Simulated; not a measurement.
Isolated molecules relaxed with PBE0-D4/def2-TZVP; ΔE leaves out vibrations. CCSD(T)/CBS is the MP2 limit (def2-TZVPP, def2-QZVPP) plus CCSD(T) − MP2 in def2-TZVPP, frozen cores. This one scheme is used for every species. DFT in def2-TZVPP. B3LYP here is the variant with VWN-RPA as its local correlation; programs differ in this. One conformer a species, not always the lowest.

`C=C[Si](O)(Cl)Cl` + `CCCCO` → `C=COCCCC` + `O[SiH](Cl)Cl`  (substitution at a C–Si bond)

```csv
level,ΔE (kcal/mol),difference from CCSD(T)/CBS
PBE-D4,10.1,-2.7
B3LYP-D4,10.9,-1.9
ωB97X-V,10.6,-2.2
PBE0,11.0,-1.8
B3LYP,10.5,-2.3
HF/def2-TZVPP,11.8,-1.0
MP2/def2-TZVPP,12.4,-0.4
SCS-MP2/def2-TZVPP,12.1,-0.7
HF/CBS(def2),11.8,-1.0
MP2/CBS(def2),13.2,0.4
CCSD(T)/CBS,12.8,0
```

Largest T1 diagnostic among the species: 0.011.

From PBE to PBE0 (25 % exact exchange), in def2-TZVPP and without D4, ΔE moves by +1.1 kcal/mol.

CCSD(T)/CBS has its own doubt, a few kJ/mol and more with outer-core shells, so smaller differences from it don't rank the levels.

Wall-clock times of runs on species here: PBE0-D4/def2-TZVP vibrational analysis (2 runs), 77 s to 3.7 min each. They ran on 2 to 4 threads of AMD EPYC 7R13 or Arm Neoverse V1, plus one NVIDIA H100 GPU for one of the runs. Shared hosts and GPUs; development build.
